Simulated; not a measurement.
## Nudged elastic band run: C₂H₅AlF₂

Input:

```yaml
crystal:
  periodic: [false, false, false]
  atoms:
    - { symbol: Al, position_ang: [-0.448873, 1.473931, 0.555097] }
    - { symbol: C, position_ang: [0.677048, 0.005768, 0.099007] }
    - { symbol: C, position_ang: [-0.090287, -1.197707, -0.518136] }
    - { symbol: H, position_ang: [-0.85667, -1.580399, 0.169703] }
    - { symbol: F, position_ang: [-0.461249, 2.860189, -0.284244] }
    - { symbol: F, position_ang: [-1.476434, 1.422561, 1.807322] }
    - { symbol: H, position_ang: [1.451185, 0.317965, -0.613302] }
    - { symbol: H, position_ang: [1.210869, -0.354927, 0.987907] }
    - { symbol: H, position_ang: [-0.592972, -0.916554, -1.45355] }
    - { symbol: H, position_ang: [0.587383, -2.030828, -0.749703] }
basis:
  gaussian: { orbitals: STO-3G }
hamiltonian:
  xc: cam_b3lyp
  dispersion: d4
neb:
  order_check: false
  images: 7
  f_tol: 0.03
  max_iterations: 60
  final_atoms:
    - { symbol: Al, position_ang: [-1.22029129, 0.82802699, 0.47491106] }
    - { symbol: C, position_ang: [1.22081504, -0.14593939, -0.07489805] }
    - { symbol: C, position_ang: [0.42827679, -1.07310057, -0.61892082] }
    - { symbol: H, position_ang: [-2.27775796, -0.11126861, 0.01897102] }
    - { symbol: F, position_ang: [-0.78429474, 2.11986592, -0.41368641] }
    - { symbol: F, position_ang: [-0.70875419, 0.85068431, 2.0199112] }
    - { symbol: H, position_ang: [1.5787122, 0.71565884, -0.6484811] }
    - { symbol: H, position_ang: [1.57479497, -0.22269008, 0.95857944] }
    - { symbol: H, position_ang: [0.09595601, -1.01107403, -1.66040702] }
    - { symbol: H, position_ang: [0.09254317, -1.95016437, -0.05587831] }
  initial_path:
    images:
      - { positions_ang: [[-0.448873, 1.473931, 0.555097], [0.677048, 0.005768, 0.099007], [-0.090287, -1.197707, -0.518136], [-0.85667, -1.580399, 0.169703], [-0.461249, 2.860189, -0.284244], [-1.476434, 1.422561, 1.807322], [1.451185, 0.317965, -0.613302], [1.210869, -0.354927, 0.987907], [-0.592972, -0.916554, -1.45355], [0.587383, -2.030828, -0.749703]] }
      - { positions_ang: [[-0.49245263, 1.43578826, 0.54850622], [0.78079411, -0.01814503, 0.07672906], [-0.07339349, -1.14997549, -0.5184361], [-0.9369911, -1.32560309, 0.15198445], [-0.60457089, 2.81197477, -0.29600499], [-1.47819645, 1.31987344, 1.83164714], [1.55192401, 0.26186033, -0.64442494], [1.29635062, -0.39377063, 0.96576097], [-0.50108154, -0.90362138, -1.48368673], [0.45761736, -2.03838217, -0.63197409]] }
      - { positions_ang: [[-0.53603227, 1.39764552, 0.54191544], [0.88454023, -0.04205806, 0.05445113], [-0.05649998, -1.10224397, -0.5187362], [-1.0173122, -1.07080718, 0.13426591], [-0.74789279, 2.76376053, -0.30776598], [-1.4799589, 1.21718589, 1.85597227], [1.65266303, 0.20575566, -0.67554789], [1.38183224, -0.43261426, 0.94361494], [-0.40919108, -0.89068877, -1.51382345], [0.32785173, -2.04593635, -0.51424517]] }
      - { positions_ang: [[-0.5796119, 1.35950279, 0.53532467], [0.98828634, -0.06597109, 0.03217319], [-0.03960648, -1.05451246, -0.5190363], [-1.09763331, -0.81601128, 0.11654736], [-0.89121468, 2.7155463, -0.31952697], [-1.48172136, 1.11449833, 1.88029741], [1.75340204, 0.14965098, -0.70667083], [1.46731386, -0.4714579, 0.92146891], [-0.31730061, -0.87775615, -1.54396018], [0.19808609, -2.05349052, -0.39651626]] }
      - { positions_ang: [[-0.62319154, 1.32136005, 0.52873389], [1.09203246, -0.08988412, 0.00989526], [-0.02271297, -1.00678095, -0.5193364], [-1.17795441, -0.56121537, 0.09882881], [-1.03453657, 2.66733207, -0.33128797], [-1.48348381, 1.01181077, 1.90462254], [1.85414106, 0.09354631, -0.73779378], [1.55279548, -0.51030153, 0.89932288], [-0.22541015, -0.86482354, -1.5740969], [0.06832045, -2.0610447, -0.27878734]] }
      - { positions_ang: [[-0.77246648, 1.19802678, 0.51527818], [1.1242281, -0.10389794, -0.01130307], [0.09003447, -1.02336085, -0.5442325], [-1.4529053, -0.44872868, 0.07886436], [-0.97197612, 2.53046553, -0.35188758], [-1.2898014, 0.97152916, 1.93344471], [1.78528384, 0.24907444, -0.71546561], [1.55829536, -0.43839866, 0.91413702], [-0.14506861, -0.90138616, -1.59567443], [0.07437613, -2.03332462, -0.22306008]] }
      - { positions_ang: [[-0.92174142, 1.07469352, 0.50182247], [1.15642375, -0.11791176, -0.0325014], [0.20278191, -1.03994076, -0.56912861], [-1.72785618, -0.33624199, 0.05889991], [-0.90941566, 2.39359899, -0.37248719], [-1.096119, 0.93124754, 1.96226687], [1.71642663, 0.40460258, -0.69313744], [1.56379523, -0.3664958, 0.92895116], [-0.06472707, -0.93794878, -1.61725196], [0.08043181, -2.00560454, -0.16733283]] }
      - { positions_ang: [[-1.07101635, 0.95136025, 0.48836676], [1.18861939, -0.13192558, -0.05369973], [0.31552935, -1.05652066, -0.59402472], [-2.00280707, -0.2237553, 0.03893547], [-0.8468552, 2.25673246, -0.3930868], [-0.90243659, 0.89096592, 1.99108904], [1.64756941, 0.56013071, -0.67080927], [1.5692951, -0.29459294, 0.9437653], [0.01561447, -0.9745114, -1.63882949], [0.08648749, -1.97788446, -0.11160557]] }
      - { positions_ang: [[-1.22029129, 0.82802699, 0.47491106], [1.22081504, -0.14593939, -0.07489805], [0.42827679, -1.07310057, -0.61892082], [-2.27775796, -0.11126861, 0.01897102], [-0.78429474, 2.11986592, -0.41368641], [-0.70875419, 0.85068431, 2.0199112], [1.5787122, 0.71565884, -0.6484811], [1.57479497, -0.22269008, 0.95857944], [0.09595601, -1.01107403, -1.66040702], [0.09254317, -1.95016437, -0.05587831]] }
```

Launched with:

```bash
$ dft run input.yaml --threads 1 --pin off --max-ram 2048MiB --backend cpu --events-out ev --progress --plain --runs-dir out
```

Output, in part (warnings, iteration lines, the closing report on the highest movable image, with atoms numbered from 0):

```
NEB end point (image 0): max|allowed force component| = 9.995e-3 eV/Å (the criterion of neb.relax_end_points is 1.000e-2)
NEB end point (image 8): max|allowed force component| = 1.841e-2 eV/Å (the criterion of neb.relax_end_points is 1.000e-2)
NEB iter   1: max|band force component| = 8.533e0 eV/Å  barrier→ = 5.2207 eV  barrier← = 2.7522 eV  Δτ_max = 0.2000 Å  (207 SCF iters)
NEB iter   2: max|band force component| = 4.063e0 eV/Å  barrier→ = 3.5105 eV  barrier← = 1.0420 eV  Δτ_max = 0.2000 Å  (194 SCF iters)
NEB iter   3: max|band force component| = 4.169e0 eV/Å  barrier→ = 3.5457 eV  barrier← = 1.0772 eV  Δτ_max = 0.1931 Å  (187 SCF iters)
NEB iter   4: max|band force component| = 1.789e0 eV/Å  barrier→ = 3.4333 eV  barrier← = 0.9648 eV  Δτ_max = 0.1921 Å  (174 SCF iters)
NEB iter   5: max|band force component| = 6.610e-1 eV/Å  barrier→ = 3.3115 eV  barrier← = 0.8430 eV  Δτ_max = 0.0823 Å  (175 SCF iters)
NEB iter   6: max|band force component| = 6.893e-1 eV/Å  barrier→ = 3.3167 eV  barrier← = 0.8482 eV  CI = image 6  Δτ_max = 0.1109 Å  (178 SCF iters)
NEB iter   7: max|band force component| = 5.338e-1 eV/Å  barrier→ = 3.3088 eV  barrier← = 0.8403 eV  CI = image 6  Δτ_max = 0.0524 Å  (178 SCF iters)
NEB iter   8: max|band force component| = 2.144e-1 eV/Å  barrier→ = 3.2955 eV  barrier← = 0.8269 eV  CI = image 6  Δτ_max = 0.0221 Å  (178 SCF iters)
NEB iter   9: max|band force component| = 8.808e-2 eV/Å  barrier→ = 3.2948 eV  barrier← = 0.8262 eV  CI = image 6  Δτ_max = 0.0803 Å  (177 SCF iters)
NEB iter  10: max|band force component| = 1.734e0 eV/Å  barrier→ = 3.2946 eV  barrier← = 0.8260 eV  CI = image 6  Δτ_max = 0.0402 Å  (169 SCF iters)
NEB iter  11: max|band force component| = 2.909e-1 eV/Å  barrier→ = 3.2944 eV  barrier← = 0.8259 eV  CI = image 6  Δτ_max = 0.0315 Å  (169 SCF iters)
NEB iter  12: max|band force component| = 6.621e-2 eV/Å  barrier→ = 3.2944 eV  barrier← = 0.8259 eV  CI = image 6  Δτ_max = 0.0072 Å  (147 SCF iters)
NEB iter  13: max|band force component| = 4.524e-2 eV/Å  barrier→ = 3.2944 eV  barrier← = 0.8259 eV  CI = image 6  Δτ_max = 0.0061 Å  (140 SCF iters)
NEB iter  14: max|band force component| = 2.508e-2 eV/Å  barrier→ = 3.2944 eV  barrier← = 0.8259 eV  CI = image 6  Δτ_max = 0.0000 Å  (294 SCF iters)
Total energy: -13997.76859163 eV, -514.4085077142 hartree
Atom 0 at    -0.772111     0.855134     0.453240 Å, force    -0.000239    -0.000554    -0.003410 eV/Å
Atom 1 at     1.045910    -0.055659     0.006000 Å, force    -0.001693    -0.001442    -0.001146 eV/Å
Atom 2 at     0.112656    -0.957992    -0.534647 Å, force     0.000451     0.000376     0.000406 eV/Å
Atom 3 at    -1.524569    -0.320525    -0.236514 Å, force    -0.000506     0.000890     0.002324 eV/Å
Atom 4 at    -0.834242     2.240450    -0.419514 Å, force     0.000245    -0.000546     0.000459 eV/Å
Atom 5 at    -0.924643     0.829613     2.084340 Å, force    -0.000237     0.000456     0.001886 eV/Å
Atom 6 at     1.601152     0.585743    -0.675866 Å, force     0.000389     0.000731     0.000214 eV/Å
Atom 7 at     1.543229    -0.320862     0.937119 Å, force     0.000312     0.000248     0.000145 eV/Å
Atom 8 at    -0.094772    -0.975467    -1.612815 Å, force     0.001663    -0.000121     0.000114 eV/Å
Atom 9 at    -0.152610    -1.880436    -0.001241 Å, force    -0.000386    -0.000038    -0.000992 eV/Å
Dipole moment:     0.151400    -0.399111    -0.219120 e Å
```

The run converged. Neighbouring images differ by up to 2.3 eV, so the band resolves the path poorly. A vibrational analysis at the climbing image gives one clearly imaginary mode, 814i cm⁻¹: a first-order saddle point. The orbitals stay closed-shell, which can raise the energy where a bond breaks towards radicals; this wasn't checked here. Limits of this set-up: minimal basis.

Final band (atoms are numbered from 1 in the order of the input):

| image | path coordinate (Å) | energy (eV) | Al1–C2 (Å) | C3–H4 (Å) | Al1–H4 (Å) |
| --- | --- | --- | --- | --- | --- |
| 0 | 0.00 | 0.00 | 1.91 | 1.10 | 3.11 |
| 1 | 0.63 | 0.00 | 1.91 | 1.10 | 3.12 |
| 2 | 1.26 | 0.04 | 1.90 | 1.10 | 2.95 |
| 3 | 1.90 | 0.12 | 1.90 | 1.10 | 2.80 |
| 4 | 2.53 | 0.24 | 1.89 | 1.10 | 2.51 |
| 5 | 3.16 | 1.01 | 1.87 | 1.19 | 1.98 |
| 6 | 3.79 | 3.29 | 2.08 | 1.78 | 1.56 |
| 7 | 4.37 | 2.64 | 2.49 | 2.37 | 1.48 |
| 8 | 4.94 | 2.47 | 2.69 | 2.94 | 1.49 |

Time of the run: 76 s on 1 thread of AMD EPYC 9R45 96-Core Processor (Zen 5) (shared host), peak memory 0.12 GiB.
